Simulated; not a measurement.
Exchange energies: the exact (Fock) value of the Kohn-Sham orbitals and density-functional approximations, as 100 (|E| - |E exact|)/|E exact|, negative where the magnitude is too small. Species: Bh [Rn] 5f14 6d5 7s2; Sb4+ [Kr] 4d10 5s1; As4+ [Ar] 3d10 4s1; Cs [Xe] 6s1. Calculated with a radial shooting solver on a logarithmic mesh with Libxc functionals: non-relativistic Kohn-Sham, r2SCAN, spin-polarised, spherical densities, point nucleus; meta-GGA in the generalised Kohn-Sham scheme. Every spin shell is full or empty, so the densities are truly spherical. Functionals are evaluated on that one density, not self-consistently.

\begin{tabular}{lrrrr}
functional & Bh & Sb4+ & As4+ & Cs \\ \hline
exact (hartree) & -553.145 & -162.732 & -80.2423 & -184.064 \\
LDA & -3.34 & -4.88 & -5.73 & -4.70 \\
RPBE & -0.25 & -0.27 & -0.06 & -0.27 \\
PW91 & +0.02 & -0.05 & +0.07 & -0.03 \\
OPTX & +2.22 & +1.23 & +0.90 & +1.29 \\
WC & -0.56 & -0.90 & -0.97 & -0.85 \\
AM05 & -3.19 & -4.54 & -5.21 & -4.40 \\
SOGGA & -1.61 & -2.31 & -2.58 & -2.23 \\
B86b & -0.04 & -0.05 & +0.13 & -0.04 \\
G96 & +0.46 & +0.31 & +0.39 & +0.33 \\
APBE & +0.17 & +0.26 & +0.51 & +0.27 \\
revTPSS & -0.89 & -0.95 & -0.72 & -0.95 \\
SCAN & -0.03 & +0.15 & +0.28 & +0.13 \\
r2SCAN & -0.25 & -0.12 & +0.03 & -0.14 \\
MS2 & -0.69 & -0.62 & -0.35 & -0.63 \\
\end{tabular}

Cost: 4 timed runs behind this needed 0.19 to 0.42 s of wall time each, on one thread (processor not recorded).
